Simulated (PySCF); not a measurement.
# Excitation energy of Cm⁺ by level of theory

Cm⁺ [Rn] 5f7 7s2 (8S) → Cm⁺ [Rn] 5f7 7s1 7p1 (10P), as a difference of total energies. Computed with PySCF 2.14 in cc-pVDZ-X2C (9s8p6d4f1g, 100 functions), with the spin-free X2C one-electron Hamiltonian (Gaussian nucleus). Correlated levels: valence: [Xe] 4f14 5d10 frozen; valence and next inner shell: [Kr] 4d10 4f14 frozen. The calculations carry no spin-orbit coupling.

| method | excitation energy (eV) |
| --- | --- |
| UHF | 2.547 |
| LDA | 3.755 |
| PBE | 3.497 |
| PBE0 | 3.370 |
| r2SCAN | 2.979 |
| MP2 (valence) | 3.704 |
| SCS-MP2 (valence) | 3.778 |
| MP2 (valence and next inner shell) | 3.774 |
| SCS-MP2 (valence and next inner shell) | 3.804 |

Problem. How much does correlation contribute at MP2 (valence and next inner shell)?

Solution. 3.774 − (2.547) = 1.227 eV, measured against UHF.

A first-order spin-orbit estimate (lowest level to lowest level, LS coupling) adds -0.396 eV.

The basis was made for the ground configuration and has no added diffuse functions, so the excitation energy can come out too high.
